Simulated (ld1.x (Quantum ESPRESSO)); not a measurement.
**Pseudopotential generation for Be: ultrasoft, PBE, non-relativistic.**

* Element: Be (Z = 4)
* Generator: ld1.x (Quantum ESPRESSO) 7.5
* Type: ultrasoft
* Functional: PBE
* Relativity: non-relativistic
* Frozen core: none
* Valence charge: 4
* Reference configuration: 1s2 2s0 2p0 (charge +2)
* Partial waves: 1s (bound): rcut 0.65, rcutus 0.70 bohr; 2s (bound, empty): rcut 0.65, rcutus 0.70 bohr; 2p (bound, empty): rcut 1.60, rcutus 1.90 bohr; 2p channel at 1.15 Ry: rcut 1.60, rcutus 1.90 bohr; 3d channel at 0.05 Ry: rcut 1.55, rcutus 1.70 bohr; 3d channel at 0.95 Ry: rcut 1.55, rcutus 1.70 bohr
* Local potential: all-electron potential smoothed inside 1.45 bohr (lloc = -1)
* Core correction: none
* Augmentation charge: built from norm-conserving waves at rcut, not smoothed further

Calculated quality:

```json
{"Configuration tests": "test run stopped at test 5 of 7 (negative rho)", "Lowest eigenvalue of the overlap operator": "-0.41 (d channel); it is negative, so in a basis up to 400 Ry S is not positive definite and the file is unfit for use"}
```

A Bessel basis up to 400 Ry misses an occupied level by 2.77 Ry, so cutoffs and ghosts were not judged. Its overlap operator is not positive definite in a basis up to 400 Ry (lowest eigenvalue d -0.41), so the file is unfit for use: the generalised eigenproblem breaks down once the basis is large enough, and its test numbers describe a broken file.

Generation and tests took about 2.3 s on one core of a shared server CPU.
